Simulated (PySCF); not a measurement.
C3H9NSi, SMILES C1C[C@H]([SiH3])N1.

The structure is a stationary point at PBE0-D3(BJ)/def2-SVP. The structure was generated by enumeration; whether it is a known compound was not checked.

Two levels are set side by side: TDA-PBE/def2-SVPD (PySCF) and TDA-CAM-B3LYP/def2-SVPD (PySCF). Vertical, same geometry. The lowest singlet is HOMO→LUMO 99 % with PBE and HOMO→LUMO 67 %, HOMO→LUMO+1 18 % with the other functional; states are paired by order. Differences are taken from unrounded values.

| quantity | TDA-PBE |
|---|---|
| lowest singlet excitation (eV) | 4.97 |
| lowest triplet excitation (TDA) (eV) | 4.79 |

These are the TDA-PBE values. What does TDA-CAM-B3LYP give? (The exact figures need the calculation; the answer reports its results.)


```json
[
 {"quantity": "lowest singlet excitation (eV)", "TDA-CAM-B3LYP": "5.93", "TDA-PBE minus TDA-CAM-B3LYP": "-0.97"},
 {"quantity": "lowest triplet excitation (TDA) (eV)", "TDA-CAM-B3LYP": "5.62", "TDA-PBE minus TDA-CAM-B3LYP": "-0.84"}
]
```

Functionals without exact exchange tend to place singlet excitations lower, as here. Differences between two approximate levels are no errors against the true value.

Rough cost on one machine, each run with all the roots and properties that it gave: TDA-CAM-B3LYP against TDA-PBE about 4 times.
